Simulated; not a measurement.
Someone proposes this structure and relaxes it. C3H10Ga2 (intended: SMILES C[C@H]([GaH2])[CH2][GaH2]), every atom displaced at random, sigma 0.10 A.

```xyz
15

C     -0.5132     1.0779     0.1731
C     -0.8742    -0.0172    -0.6810
Ga    -1.1575    -1.3561     1.1786
C      0.5389    -0.2564    -1.3255
Ga     1.8352    -0.2581     0.1840
H     -1.2440     2.0432    -0.3245
H     -0.6381     1.5738     1.3116
H      0.6436     1.7875     0.1548
H     -1.7026     0.1202    -1.1635
H     -2.6441    -1.9538     1.1011
H     -0.6278    -1.2366     2.2863
H      0.3320    -1.2384    -1.6206
H      0.7150     0.5046    -2.0615
H      2.1928    -1.4565     1.0322
H      3.1441     0.6660    -0.2450
```
Charge 0, spin multiplicity 1.

Q: Does this structure survive relaxation with PBE0/def2-TZVP, restricted as run, and what comes out?

A: After 54 energy evaluations the energy has fallen by 161.9 kcal/mol and it rearranges. Against the start: Newly counted as bonds: C1–H6 (1.31 → 1.10 Å), C1–H8 (1.36 → 1.09 Å), Ga3–Ga5 (3.34 → 2.54 Å), Ga3–H14 (3.35 → 1.78 Å), Ga5–H10 (4.88 → 1.78 Å). The end point (C1): minimum.

Final geometry:
```xyz
15

C     -1.0256     1.7227     0.0257
C     -0.7272     0.2506    -0.2189
Ga    -0.2726    -0.8567     1.3916
C      0.4658     0.0110    -1.1662
Ga     1.5375    -1.4235    -0.2978
H     -1.2371     2.2448    -0.9148
H     -1.8895     1.8632     0.6814
H     -0.1753     2.2317     0.4902
H     -1.6157    -0.2246    -0.6491
H      0.1568    -2.2939     0.4127
H     -0.7365    -1.2443     2.8300
H      0.1559    -0.2296    -2.1861
H      1.0913     0.9073    -1.2257
H      1.4913    -0.6138     1.2997
H      2.7810    -2.3450    -0.4726
```

On the way the run lingered on a plateau 10.1 kcal/mol above its end. Bonds are judged by distance (1.2 times the sum of covalent radii, 1.32 for bridging hydrogen, 1.5 where pieces are held stiffly; atoms across a flat four-ring of two O, N, S or halogen bridges, and doubly bridged s-block atoms, are not joined).
